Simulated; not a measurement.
A nudged elastic band was laid between two geometries of BGaH5N (8 atoms, charge 0, multiplicity 1).

Level of theory: RKS PBE-D4/def2-SVP.

```yaml
movable_images: 5
climbing_image: yes
spring: 5.0 eV/Å²
optimiser: quadratic models (default)
start_path: IDPP
force_threshold: 0.05 eV/Å
iteration_limit: 60
end_points: relaxed
```

Image 0:

```xyz
8
Properties=species:S:1:pos:R:3
B -0.777 0.887 -1.333
Ga -0.282 0.191 0.559
N 1.026 -1.061 0.827
H -1.635 0.355 -2.017
H -0.265 1.885 -1.810
H -0.948 0.640 1.925
H 1.288 -1.407 1.752
H 1.594 -1.490 0.095
```

Image 6:

```xyz
8
Properties=species:S:1:pos:R:3
B -0.791 0.878 -1.333
Ga -0.285 0.184 0.556
N 1.042 -1.048 0.828
H -0.304 1.894 -1.801
H -1.630 0.327 -2.024
H -0.961 0.619 1.921
H 1.307 -1.387 1.755
H 1.622 -1.467 0.099
```

(1) What changes between the two ends?

(2) Give the energies along the band, and the barrier.

(3) What is the geometry of the highest image?

(4) What are the harmonic wavenumbers there?

The band took 8 iterations and roughly 90 core-seconds.

## Answers

(1) No bond is made or broken. The dihedral H5–B1–Ga2–N3 goes from -93 to 89°. The two ends are copies of one structure, up to a mirror image or an exchange of like atoms.

(2) It converged. The highest image is number 3 of 0 to 6, 0.064 eV above the ends, which have the same energy within 2 meV. A vibrational analysis at the climbing image gives one clearly imaginary mode, 137i cm⁻¹: a first-order saddle point.

| image | path coordinate (Å) | energy (eV) | dihedral H5–B1–Ga2–N3 (°) |
| --- | --- | --- | --- |
| 0 | 0.00 | 0.000 | -93 |
| 1 | 0.70 | 0.014 | -60 |
| 2 | 1.41 | 0.046 | -30 |
| 3 | 2.11 | 0.064 | 0 |
| 4 | 2.80 | 0.047 | 29 |
| 5 | 3.48 | 0.016 | 58 |
| 6 | 4.17 | 0.000 | 89 |

(3) 
```xyz
8
Properties=species:S:1:pos:R:3:forces:R:3
B -0.896 0.512 -1.417 0.00 0.01 -0.02
Ga -0.518 -0.109 0.552 0.00 0.00 0.01
N 1.250 -0.413 0.957 0.00 0.00 0.01
H -2.015 0.750 -1.835 0.00 0.00 0.00
H 0.019 0.654 -2.211 0.00 0.00 0.00
H -1.458 -0.379 1.793 0.00 0.00 0.00
H 1.599 -0.717 1.869 0.00 0.00 -0.01
H 2.018 -0.299 0.291 0.00 0.00 0.00
```

(4) 137i, 133, 307, 421, 488, 519, 565, 626, 667, 723, 822, 1111, 1471, 1901, 2498, 2594, 3482, 3589 cm⁻¹.

Run time: 94 s on 1 thread of Arm Neoverse V1, with other jobs on the host, peak memory 0.12 GiB.
